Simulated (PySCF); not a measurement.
Atom-mapped SMILES (the numbers label the heavy atoms): `[CH:1]#[C:2][Ge@H:3]([CH3:4])[C:5]#[C:6][CH3:7]`. Each H is labelled by its parent atom.

Geometry: PBE0-D3(BJ)/def2-SVP; GIAO shifts from PySCF 2.14.0 with density-fitted response routines, gas phase, non-relativistic, averaged over equivalent atoms.

At KT2/pcSseg-1 (183 basis functions, 52 s wall time on 1 thread of an Arm Neoverse N1, shared host):
```
 atoms  δ (ppm)
    C6    101.5
    C1     90.4
    C2     77.7
    C5     73.4
    C7      6.6
    C4      1.2
   Ge3   -163.7
H(Ge3)     4.97
 H(C1)     2.27
 H(C7)     2.01
 H(C4)     0.51
```

References, each an isolated molecule treated in the same way: 13C (σ = 183.22 ppm) and 1H (σ = 31.18 ppm) against TMS; GeMe4 for 73Ge (σ = 1323.40 ppm).

What do these become at PBE0/pcSseg-1?

Results:


```
 atoms  δ at PBE0/pcSseg-1  change
    C6               110.5    +9.0
    C1               100.6   +10.2
    C2                87.3    +9.6
    C5                81.8    +8.4
    C7                 5.7    -0.9
    C4                -0.4    -1.6
   Ge3              -156.0    +7.7
H(Ge3)                4.74   -0.23
 H(C1)                2.09   -0.18
 H(C7)                1.91   -0.10
 H(C4)                0.47   -0.04
```

References, each an isolated molecule treated in the same way: 13C (σ = 184.41 ppm) and 1H (σ = 31.27 ppm) against TMS; 73Ge (σ = 1330.28 ppm) against GeMe4.

The largest change is at C1 (terminal alkyne carbon). Cost: 183 basis functions, 42 s wall time on 1 thread of an Arm Neoverse N1, shared host. The order of the carbon signals is the same at both levels.

Relativistic effects, spin–orbit coupling among them, are left out; they matter for Ge and for the light atoms bonded to it.
